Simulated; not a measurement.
Isoelectronic series with 33 electrons, each ion in its NIST ground configuration. All-electron calculation, Dirac Kohn-Sham, PBE, spin-unpolarised, spherical densities, point nucleus; open shells fill j = l - 1/2 first. Program: a radial shooting solver on a logarithmic mesh with Libxc functionals. Total energies (hartree) and orbital eigenvalues (hartree):

[
 {"ion": "As", "configuration": "[Ar] 3d10 4s2 4p3", "E (hartree)": "-2260.93798", "4p3/2": "-0.18548", "4p1/2": "-0.19545", "4s1/2": "-0.52963", "3d5/2": "-1.47770"},
 {"ion": "Nb8+", "configuration": "[Ar] 3d10 4s2 4p3", "E (hartree)": "-3801.99160", "4p3/2": "-5.43709", "4p1/2": "-5.54098", "4s1/2": "-6.46110", "3d5/2": "-11.98949"},
 {"ion": "In16+", "configuration": "[Ar] 3d10 4s2 4p3", "E (hartree)": "-5786.11584", "4p3/2": "-15.12687", "4p1/2": "-15.47739", "4s1/2": "-16.98423", "3d5/2": "-30.12292"},
 {"ion": "La24+", "configuration": "[Ar] 3d10 4s2 4p3", "E (hartree)": "-8231.5131", "4p3/2": "-28.99794", "4p1/2": "-29.85879", "4s1/2": "-31.97729", "3d5/2": "-55.46644"},
 {"ion": "Tb32+", "configuration": "[Ar] 3d10 4s2 4p3", "E (hartree)": "-11164.0095", "4p3/2": "-47.03967", "4p1/2": "-48.83056", "4s1/2": "-51.59809", "3d5/2": "-87.93386"},
 {"ion": "Ta40+", "configuration": "[Ar] 3d10 4s2 4p3", "E (hartree)": "-14618.3802", "4p3/2": "-69.29278", "4p1/2": "-72.64993", "4s1/2": "-76.11659", "3d5/2": "-127.4975"},
 {"ion": "Tl48+", "configuration": "[Ar] 3d10 4s2 4p3", "E (hartree)": "-18641.6064", "4p3/2": "-95.82355", "4p1/2": "-101.6854", "4s1/2": "-105.9175", "3d5/2": "-174.1497"},
 {"ion": "Ac56+", "configuration": "[Ar] 3d10 4s2 4p3", "E (hartree)": "-23298.5394", "4p3/2": "-126.7165", "4p1/2": "-136.4511", "4s1/2": "-141.5371", "3d5/2": "-227.8902"},
 {"ion": "Bk64+", "configuration": "[Ar] 3d10 4s2 4p3", "E (hartree)": "-28682.0780", "4p3/2": "-162.0711", "4p1/2": "-177.6770", "4s1/2": "-183.7382", "3d5/2": "-288.7175"},
 {"ion": "Db72+", "configuration": "[Ar] 3d10 4s2 4p3", "E (hartree)": "-34933.0705", "4p3/2": "-201.9974", "4p1/2": "-226.4442", "4s1/2": "-233.6538", "3d5/2": "-356.6184"}
]

Run times: 10 timed runs behind this took 0.09 to 0.11 s of wall time each (median 0.09 s), on one thread (processor not recorded).
